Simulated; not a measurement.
Results of a calculation; reference values are marked as such.
The helium ion He+, configuration 1s0.75 2s0.25 (fractional occupations, a model configuration). Code: a radial shooting solver on a logarithmic mesh with Libxc functionals. Model: scalar-relativistic Kohn-Sham, PBE, spin-polarised, spherical densities, point nucleus; open shells are filled with parallel spins first.

Unscreened Slater integrals over Kohn-Sham orbitals (cm^-1). They are taken over the spin-up orbitals.

| integral | value |
|---|---|
| F0(2s,2s) | 58051 |
| F0(2s,1s) | 80989 |
| G0(2s,1s) | 7085.3 |
| F0(1s,1s) | 279100 |

Run time: the calculation behind this needed 0.07 s on one thread of Arm Neoverse N1. The host was shared, so the time is rough.
